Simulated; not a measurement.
A set of 12 reactions (redistribution), with CCSD(T)/CBS values in kJ/mol:

```csv
reaction,ΔE
`[Br][Sn][Br]` + `[NH2][AlH2]` → `[NH2][Sn][Br]` + `[AlH2][Br]`,29.4
`[F][Ga]([F])[O][SiH3]` + `C[Si](C)(C)O` → `[OH][Ga]([F])[O][SiH3]` + `C[Si](C)(C)F`,-36.9
`[AlH2][NH][SiH3]` + `O[Si](F)([SiH3])S` → `F[SiH2][NH][AlH2]` + `O[SiH]([SiH3])S`,-2.1
`[F][Ga]([F])[O][SiH3]` + `C[Se][BH][AlH2]` → `C[Se][Ga]([F])[F]` + `[AlH2][BH]O[SiH3]`,-56.1
`C=[C](Cl)[AlH][SiH3]` + `FCS[SiH3]` → `F[CH2][AlH][SiH3]` + `C=C(Cl)S[SiH3]`,41.1
`B[SiH](O)C=O` + `FC[SiH2]Br` → `O=C[SiH](O)CF` + `B[SiH2]Br`,-2.7
`[AlH2][CH2][SiH2][SeH]` + `FC[SiH3]` → `[SiH3]C[SeH]` + `F[SiH2][CH2][AlH2]`,-108.1
`F[SiH2][GaH2]` + `[SiH3][O][ZnH]` → `F[SiH2][O][ZnH]` + `[SiH3][GaH2]`,-47.8
`[SiH3]O[SiH](Br)O[SiH3]` + `OB(F)F` → `O[SiH](Br)O[SiH3]` + `FB(F)O[SiH3]`,18.8
`[CH3][Sb]([CH3])[SH]` + `[OH][Ge]([OH])([OH])[SiH3]` → `[CH3][Sb]([SiH3])[SH]` + `[CH3][Ge]([OH])([OH])[OH]`,-34.4
`CS[SiH2][SeH]` + `[OH][GeH2][TeH]` → `[SeH][SiH2][TeH]` + `C[S][GeH2][OH]`,18.4
`[NH2][GeH2][NH][GeH2][NH2]` + `N[SiH2][SiH2]Cl` → `[NH2][GeH2][SiH2]Cl` + `N[SiH2][NH][GeH2][NH2]`,-60.2
```

Calculated with an electronic-structure code (gas phase, PBE0-D4/def2-TZVP geometries, no zero-point term in ΔE). CCSD(T)/CBS adds triple-zeta CCSD(T) − MP2 to the extrapolated MP2 energy (def2 sets, frozen cores). This one scheme is used for every species. Functionals use def2-TZVPP. B3LYP here is the variant with VWN-RPA as its local correlation; programs differ in this. def2 core potentials past Kr. For Br, Ga, Ge, Sb, Se, Sn, Te outer-core shells are correlated without core-valence functions, which leaves a few kJ/mol of doubt a bond. Scalar relativity is left out up to krypton. Each species was taken in one conformer, which may not be the lowest. Close contacts that the SMILES don't draw, and that count in the energies: Se···Al 2.70 Å in `[AlH2][CH2][SiH2][SeH]`.

**Question.** Give the mean, mean absolute and largest difference (level minus CCSD(T)/CBS, kJ/mol) for: r2SCAN-D4, PBE0-D4, B3LYP-D4, ωB97X-V, PBE, PBE0, B3LYP, HF/def2-TZVPP, CCSD/def2-TZVPP, CCSD(T)/def2-TZVPP, HF/def2-QZVPP, MP2/def2-QZVPP, SCS-MP2/def2-QZVPP, CCSD/CBS(def2). (Best estimate.)

**Answer.** The calculation gave: 
```
             level  mean  mean absolute  largest
         r2SCAN-D4   2.3            3.2     14.6
           PBE0-D4   2.3            4.1     22.0
          B3LYP-D4   1.5            4.3    -13.0
           ωB97X-V   1.0            2.8      9.5
               PBE   2.9            5.7     24.2
              PBE0   1.4            3.7     18.7
             B3LYP  -0.1            4.5    -15.8
     HF/def2-TZVPP  -2.0            5.6    -17.5
   CCSD/def2-TZVPP  -0.2            2.1     -5.2
CCSD(T)/def2-TZVPP   0.5            2.1      6.6
     HF/def2-QZVPP  -1.9            6.0    -20.6
    MP2/def2-QZVPP  -0.6            2.4     -9.2
SCS-MP2/def2-QZVPP  -0.5            2.0    -11.2
    CCSD/CBS(def2)  -0.7            1.1     -3.7
```

The largest T1 diagnostic in the set is 0.016, for `[SiH3][O][ZnH]` (customary mark 0.02).

CCSD(T)/CBS is a level of theory with its own doubt, and the functionals carry their triple-zeta basis error, so these figures describe this set and don't rank the functionals.

Wall times of runs on species here (3 to 15 atoms): PBE0-D4/def2-TZVPP single point (47 runs), 0.75 to 9 s each on 2 to 4 threads, plus one NVIDIA H100 GPU for 3 of the runs; B3LYP-D4/def2-TZVPP single point (47 runs), 1.1 to 15 s each on 2 to 4 threads, plus one NVIDIA H100 GPU for 3 of the runs; wB97X-V/def2-TZVPP single point (47 runs), 1.9 to 19 s each on 2 to 4 threads, plus one NVIDIA H100 GPU for 3 of the runs; PBE0-D4/def2-TZVP relaxation (47 runs), 7 s to 5.6 min each on 2 to 4 threads, plus one NVIDIA H100 GPU for 5 of the runs; CCSD(T)/def2-QZVPP single point (4 runs), 6.5 to 77 s each on 2 to 4 threads, plus one NVIDIA H100 GPU for 2 of the runs; PBE0-D4/def2-TZVP vibrational analysis (32 runs), 14 s to 3.3 min each on 2 to 4 threads, plus one NVIDIA H100 GPU for one of the runs. They ran on various AMD EPYC, Arm Neoverse and Intel Xeon processors (where recorded). Some hosts and some GPUs were shared, and the program was a development build.
